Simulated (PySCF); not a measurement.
ClTl, charge -1, doublet, geometry from GFN2-xTB (such geometries of metal compounds can be far from the true shape) (a state made from the parent by changing its charge; the spin is typed, not shown lowest) (core potentials on Tl).

PySCF was given this input:
```python
from pyscf import gto, scf

mol = gto.M(
    atom='''
Tl   -0.00000000   -0.00000000   -0.47641043
Cl    0.00000000    0.00000000    2.26995558
''',
    basis='def2-svpd',
    ecp={'Tl': 'def2-svpd'},
    charge=-1,
    spin=1,
    verbose=4,
)

mf = scf.UHF(mol)
mf = mf.density_fit(auxbasis='def2-universal-jkfit')
mf.kernel()
```

### Question
What does this run give for the Mulliken (on the basis functions themselves) charges in atom order, nuclear repulsion energy?

### Answer

| Item | Value |
|---|---|
| Mulliken (on the basis functions themselves) charges in atom order | Tl1 -0.14, Cl2 -0.86 |
| nuclear repulsion energy | 68.7877 Eh |

These values belong to the state on which the SCF converged, which isn't shown to be the lowest.
